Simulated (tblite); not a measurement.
Compound: CH₉N₃OSi₂.
SMILES with atom numbers: `[NH2:1][Si@@H:2]1[NH:3][CH2:4][Si@H:5]([OH:6])[NH:7]1` (hydrogens: H8, H9 on N1; H10 on Si2; H11 on N3; H12, H13 on C4; H14 on Si5; H15 on O6; H16 on N7)

Cartesian coordinates in Å at the GFN2-xTB level; atoms count from 1:
```xyz
16
CH9N3OSi2 angstrom
N      2.574   -0.812   -0.093
Si     0.939   -0.878    0.444
N     -0.054   -0.972   -0.945
C     -1.362   -0.348   -0.900
Si    -1.348    0.948    0.499
O     -1.521    2.502    0.038
N      0.222    0.571    1.092
H      2.823   -0.138   -0.799
H      3.300   -0.875    0.598
H      0.888   -1.958    1.436
H     -0.001   -1.763   -1.566
H     -1.584    0.097   -1.877
H     -2.145   -1.094   -0.718
H     -2.447    0.814    1.446
H     -0.898    2.894   -0.569
H      0.605    1.022    1.903
```

Computed with GFN2-xTB (tblite): harmonic, unscaled wavenumbers at the GFN2-xTB geometry, gas phase. Errors from tens to a few hundred cm⁻¹ against measured bands are possible. Modes of hydrogen on silicon can be 10 to 20 % off. One conformer, not necessarily the lowest.

Harmonic wavenumbers (cm⁻¹): 57.3, 112.1, 158.2, 180.9, 200.5, 238.8, 255.7, 289.3, 351.7, 378.8, 424.0, 495.9, 513.5, 588.3, 615.0, 666.0, 695.7, 709.0, 781.3, 787.7, 803.4, 824.4, 860.9, 886.1, 932.5, 936.2, 1129.8, 1144.6, 1177.4, 1200.2, 1364.7, 1504.7, 1522.0, 2204.7, 2305.0, 2867.2, 2912.6, 3462.9, 3485.9, 3519.0, 3532.2, 3654.7.

A = 3571, B = 1216, C = 1056 MHz; mass 135.028 u (most abundant isotopes); point group C1, symmetry number 1.

Zero-point energy?

½Σν̃ = 25365 cm⁻¹ = 303.44 kJ/mol.

Give the ideal-gas entropy at 273.15 K and 1 bar in the rigid-rotor, harmonic-oscillator model (classical rotation).

Translation 168.21, rotation 118.74, vibration 104.29: S = 391.2 J/(mol K).

And Cp and H(273.15 K) − H(0)?

Cp = 157.40 J/(mol K), of which vibrations give 124.14 (their classical limit is 42 R = 349.2); H(273.15 K) − H(0) = 25.38 kJ/mol without the zero-point energy, 16.30 from vibrations.

How do the functions run with temperature in this model?

```csv
T (K),S (J/(mol K)),Cp (J/(mol K)),H − H(0) (kJ/mol),G − H(0) (kJ/mol),ln q(vib)
100,279.9,75.4,5.03,-22.97,1.13
200,347.5,124.5,15.05,-54.45,3.48
300,406.5,168.4,29.76,-92.20,6.07
500,508.2,229.3,70.10,-184.01,11.33
800,627.9,278.7,147.08,-355.26,18.60
1000,692.5,299.7,205.02,-487.46,22.92
```

q(vib) and H(0) count from the zero-point level.

Which modes carry the vibrational entropy at 273.15 K?

57.3 cm⁻¹: 18.31; 112.1 cm⁻¹: 12.81; 158.2 cm⁻¹: 10.07; 180.9 cm⁻¹: 9.02; 200.5 cm⁻¹: 8.24; 238.8 cm⁻¹: 6.93 J/(mol K); the other 36 give 38.91 together.

What must be added to the electronic energy to get the Gibbs energy at 273.15 K and 1 bar?

ZPE + [H(273.15 K) − H(0)] − T·S = 303.44 + 25.38 − 106.87 = 221.95 kJ/mol.

Blend soft modes into free rotors: weight 1/[1 + (100 cm⁻¹/ν̃)⁴] for the oscillator and the rest for a rotor with moment μB/(μ + B), μ = h/(8π²ν), B = 10⁻⁴⁴ kg m². What vibrational entropy results?

99.76 J/(mol K) in place of 104.29, which changes −T·S at 273.15 K by +1.24 kJ/mol.

Hindered rotation and anharmonicity are outside this model. Other conformers, if any are populated, would add a mixing term that is left out. The structure is chiral; the term R ln 2 for an equal mix with its mirror image is left out.

On an Arm Neoverse V1 with one thread, shared host with 32 logical CPUs at a one-minute load of 5.2, this took 0.63 s of wall time. This covers the Hessian and the dipole derivatives.
